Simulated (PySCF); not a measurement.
## Simulated absorption spectrum

C2H10AsGaO.
Atom-mapped SMILES: `[CH3:1][CH2:2][O:3][GaH2-:4][AsH3+:5]` (hydrogens: H6, H7, H8 on C1; H9, H10 on C2; H11, H12 on Ga4; H13, H14, H15 on As5)

Level of theory: TDDFT PBE0/def2-SVPD, vertical, gas phase, core orbitals frozen in the response in PySCF 2.14.0, density-fitted response routines. The structure is a single PBE0-D3(BJ)/def2-SVP conformer in the gas phase; no vibrational or solvent corrections. The PBE0/def2-SVPD calculation is non-relativistic and has no spin–orbit coupling, an omission that weighs most on arsenic and gallium. Torsions of this conformer, `[CH3:1][CH2:2][O:3][GaH2-:4][AsH3+:5]`: C1–C2–O3–Ga4 16°, C2–O3–Ga4–As5 -99°.

Each state is given a Gaussian of 0.4 eV full width at half maximum, with ε(max) = 2.175×10⁸ f / Δν̃ (Δν̃ the width in cm⁻¹). The width is an assumption, not a result. The curve ends short of the highest state used, and states not computed would add to its high-energy end.

| E (eV) | ε (L mol⁻¹ cm⁻¹) |
| --- | --- |
| 4.97 | 2 |
| 5.01 | 4 |
| 5.04 | 6 |
| 5.07 | 11 |
| 5.11 | 21 |
| 5.14 | 34 |
| 5.18 | 60 |
| 5.21 | 91 |
| 5.25 | 149 |
| 5.28 | 209 |
| 5.31 | 287 |
| 5.35 | 425 |
| 5.38 | 559 |
| 5.42 | 786 |
| 5.45 | 1002 |
| 5.48 | 1268 |
| 5.52 | 1720 |
| 5.55 | 2148 |
| 5.59 | 2860 |
| 5.62 | 3509 |
| 5.66 | 4522 |
| 5.69 | 5373 |
| 5.72 | 6270 |
| 5.76 | 7467 |
| 5.79 | 8301 |
| 5.83 | 9235 |
| 5.86 | 9749 |
| 5.90 | 10140 |
| 5.93 | 10207 |
| 5.96 | 10096 |
| 6.00 | 9719 |
| 6.03 | 9309 |
| 6.07 | 8657 |
| 6.10 | 8123 |
| 6.13 | 7568 |
| 6.17 | 6812 |
| 6.20 | 6239 |
| 6.24 | 5471 |
| 6.27 | 4897 |
| 6.31 | 4148 |
| 6.34 | 3610 |
| 6.37 | 3104 |
| 6.41 | 2496 |
| 6.44 | 2099 |

Problem. Locate the maxima and give the states behind the curve.

Solution. 209 nm (5.93 eV), ε about 10000, made up of S2 (11%), S3 (69%) and S5 (15%) (ε in L mol⁻¹ cm⁻¹; maxima over ε = 5, shares over 10%). The states used: S1 5.57 eV (f 0.013); S2 5.86 eV (f 0.019); S3 5.88 eV (f 0.108); S4 5.96 eV (f 0.0036); S5 6.16 eV (f 0.059); S6 6.22 eV (f 0.0047); S7 6.37 eV (f 0.012); S8 6.62 eV (f 0.0029); S9 6.84 eV (f 0.0073); S10 7.04 eV (f 0.018).

Problem. What would ε be at 5.93 eV, the highest of these maxima, with half the width (0.2 eV)?

Solution. About 15000 L mol⁻¹ cm⁻¹ against 10200, a factor of about 1.5; a lone state at its own centre would give exactly 2.

Problem. Coming from long wavelengths, where does ε first pass 100 L mol⁻¹ cm⁻¹?

Solution. At about 238 nm (5.22 eV), 0.35 eV below S1.

Problem. On this curve, what absorbance would a 10⁻⁴ mol/L sample give at 248 nm over a 1 cm path?

Solution. 248 nm is 4.999 eV, where ε is about 2.9 L mol⁻¹ cm⁻¹, so A = ε c l ≈ 0.00029 (Beer–Lambert, with the gas-phase spectrum and the assumed width).

The vertical ionisation energy (ΔSCF) is 8.83 eV, 1.79 eV above S10.

Hardware: one thread of an x86-64 server, no GPU, shared host. Cost: 2.5 min of wall time.
